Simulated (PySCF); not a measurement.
Geometry:
```
atom   x (Å)   y (Å)   z (Å)
  C1  -1.567  -1.436   0.708
  C2  -1.231  -0.364   0.003
  C3  -2.213   0.416  -0.819
  C4   0.170   0.143  -0.025
  O5   1.041  -0.625   0.724
 Si6   2.644  -0.531   0.941
  C7   0.442   1.640  -0.175
  C8   0.683   0.887  -1.206
  F9   1.136   0.798  -2.444
 H10  -2.578  -1.803   0.724
 H11  -0.840  -1.975   1.287
 H12  -3.202  -0.027  -0.743
 H13  -1.911   0.426  -1.866
 H14  -2.259   1.449  -0.476
 H15   2.822  -1.682   1.808
 H16   3.371  -0.639  -0.326
 H17   3.017   0.740   1.570
 H18   0.466   2.590   0.301
```

- GFN2-xTB geometry
- σ from GIAO-PBE0/pcSseg-1
- run in PySCF 2.14.0 with density-fitted response routines
- one averaged value for each set of equivalent atoms, a single conformation, isolated molecule, non-relativistic Hamiltonian

Chemical shifts δ = σref − σ; 13C, 1H, 29Si against TMS; H2O for 17O; 19F vs CFCl3, all at this level.

```csv
atoms,nucleus,count,Hirshfeld charge,δ (ppm)
H15/H16/H17,1H,3,-0.08,4.79
C7,13C,1,-0.06,97.5
H10,1H,1,0.04,?
C3,13C,1,-0.12,25.5
C2,13C,1,-0.01,?
C4,13C,1,0.08,74.3
Si6,29Si,1,0.37,?
C8,13C,1,0.08,169.7
F9,19F,1,-0.06,-118.9
C1,13C,1,-0.12,122.4
H12/H13/H14,1H,3,0.04,?
O5,17O,1,-0.21,67.9
H11,1H,1,0.04,5.94
H18,1H,1,0.08,5.89
```

**Question.** Complete the table.

**Answer.** 
- C2: 150.6 ppm, fully substituted alkene carbon; as expected for a trigonal carbon in a double bond
- H10: 5.68 ppm, hydrogen on a terminal =CH2 carbon; attached to an sp2 carbon and in the plane of the double bond
- H12/H13/H14: 1.65 ppm, hydrogen on an allylic methyl carbon; allylic position
- Si6: -46.5 ppm, silicon bonded to O, 3 H

Shifts are as computed. Against solution values, carbons near 30 ppm lie about +3 ppm off and those near 130 ppm about +5 ppm. Of 1309 compounds with measured shifts, 239 miss one by over three times the rms of a fit or turn the order of signals round; such compounds aren't used in these exercises. Unscaled 19F shifts against computed CFCl3 carry errors that often reach 10 to 50 ppm. Experimental scales use liquid or dissolved standards, which lie at an offset from isolated H2O (liquid H2O: subtract about 36 ppm).

Time and hardware: the PBE0/pcSseg-1 NMR shielding run behind this (18 atoms in its input) took 81 s on one thread of Arm Neoverse N1, with a peak memory of 0.82 GiB. The host was shared with other jobs.
